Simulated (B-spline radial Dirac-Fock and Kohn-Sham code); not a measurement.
**Kohn-Sham estimates against Dirac-Fock for the levels of Hs⁷³⁺**

System: Hs⁷³⁺, configuration 1s2 2s2 2p6 3s2 3p6 3d10 4s2 4p5 (predicted ground configuration).

The density-functional columns are spherical, spin-unpolarised Dirac-Kohn-Sham results without Breit or QED terms: −ε is minus the orbital energy of the initial state and ΔSCF the difference of two total energies. The reference in the last column comes from relaxed Dirac-Fock hole states (ΔSCF) with Breit and QED corrections and a finite nucleus. All numbers are from a radial B-spline solver, in eV; a selection of levels is shown. The Kohn-Sham columns are given as differences from the reference. For the 1s level of heavy atoms much of the gap between ΔSCF and the reference is the Breit and QED part, -1322.4 eV here; for other levels the error of the functional can be larger.

```
level  LDA −ε − DF  LDA ΔSCF − DF  Dirac-Fock
    K       +266.6        +1349.3    178057.5
   L1       -210.5          +40.7     39741.0
   L2        -91.1         +234.4     38699.0
   M1       -159.7          -59.3     14042.0
   M2       -120.2          -11.9     13575.2
   M4        -90.5          +15.5     10703.0
   M5        -96.6           +4.3     10309.0
   N1        -50.2           +1.3      6768.5
 N2,3        -32.3          +16.2      6042.5
```

Values without a named source are computed, but for edge energies of neutral atoms, which are taken from tables.
